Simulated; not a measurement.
Values are calculated unless marked as measured or tabulated.
All-electron atom: Au32+ in [Ar] 3d10 4s2 4p5.5 4d10 4f1 5d0.5 (fractional occupations, a model configuration). Level of theory: Dirac Kohn-Sham, BLYP, spin-unpolarised, spherical densities, point nucleus; open shells fill j = l - 1/2 first (a radial shooting solver on a logarithmic mesh with Libxc functionals).

Radial electron density D(r) = 4 pi r^2 rho(r):

```
   r/bohr * D(r) (the largest magnitude, 146, reaches the edge; | marks zero)
 0.001585 |       *
 0.002064 |          *
 0.002688 |               *
 0.003472 |                    *
 0.004521 |                          *
 0.005886 |                                 *
 0.007604 |                                      *
 0.009901 |                                          *
  0.01289 |                                          *
  0.01665 |                                       *
  0.02169 |                                     *
  0.02824 |                                       *
  0.03648 |                                               *
   0.0475 |                                                      *
  0.06185 |                                                     *
  0.07989 |                                             *
    0.104 |                                            *
   0.1355 |                                                  *
    0.175 |                                           *
   0.2278 |                         *
   0.2967 |                     *
   0.3832 |                       *
    0.499 |              *
   0.6498 |   *
   0.8394 |*
    1.093 *
    1.423 *
    1.838 *
```

D(r) has 4 maxima, at r = 0.0114, 0.0523, 0.140, 0.362 bohr, and minima at 0.0224, 0.0930, 0.274 bohr, inside which lie 2.03, 11.16, 29.29 electrons.

Run time: the run behind this took 0.12 s (wall time) on one thread (processor not recorded).
